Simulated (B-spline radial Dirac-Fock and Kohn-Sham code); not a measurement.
## How the binding energies of Po¹⁷⁺ add up

System: Po¹⁷⁺ in the configuration [Kr] 4d10 4f14 5s2 5p5; nuclear rms radius 5.5628 fm (A = 209).

The computed values come from a B-spline atomic structure program: multi-electron Dirac-Fock with separately optimised hole states, Breit and Lamb-shift corrections added in first order. No correlation. Energies are counted from the vacuum level. Not every subshell is listed.

All terms are in eV, carry their sign (relaxation lowers the binding energy) and add up to the binding energy; ⟨r⟩ is the mean radius of the orbital in the initial state.

```
subshell  −ε (Koopmans)  relaxation    Gaunt  retardation      QED  binding energy  ⟨r⟩ (bohr)
      1s        94105.6      -87.32  -387.60        36.70  -185.83         93481.6       0.016
      2s        17438.7      -48.86   -44.96         3.36   -29.06         17319.2       0.065
   2p1/2        16747.4      -53.97   -76.45         7.77    -1.13         16623.6       0.053
   2p3/2        14287.0      -49.49   -50.52        11.40    -3.39         14195.0       0.062
      3s         4577.7      -24.13    -8.60         0.62    -6.82          4538.7       0.168
   3p1/2         4266.9      -25.42   -14.81         1.29    -0.45          4227.5       0.159
   3p3/2         3706.7      -23.02    -9.42         2.25    -0.88          3675.6       0.175
   3d3/2         3205.1      -26.22    -6.64         0.64     0.50          3173.4       0.152
   3d5/2         3087.8      -25.39    -4.62         0.70     0.20          3058.7       0.157
      4s         1374.3       -6.95    -1.97         0.15    -1.74          1363.8       0.369
   4p1/2         1237.1       -6.98    -3.40         0.30    -0.08          1226.9       0.370
   4d3/2          872.5       -5.96    -1.11         0.10     0.14           865.6       0.404
   4d5/2          845.7       -5.60    -0.65         0.12     0.07           839.6       0.415
   4f5/2          555.3       -5.93     0.02        -0.05     0.11           549.5       0.415
   4f7/2          549.0       -5.73     0.22        -0.04     0.09           543.5       0.420
      5s          519.6       -0.72    -0.50         0.04    -0.43           518.0       0.769
      5p          441.7       -0.60    -0.58         0.11    -0.03           440.6       0.856
```

For the deepest level, K (1s), the Breit terms make up -0.375 % of the binding energy, QED -0.199 % and orbital relaxation -0.093 %.

Going to the tabulated ground configuration of the next ion removes an electron from O2,3 (5p), computed at 440.6 eV. NIST lists 444 ± 22 eV as the ionisation energy of this species (theoretical), +3.43 eV from the computed value, within the stated uncertainty.
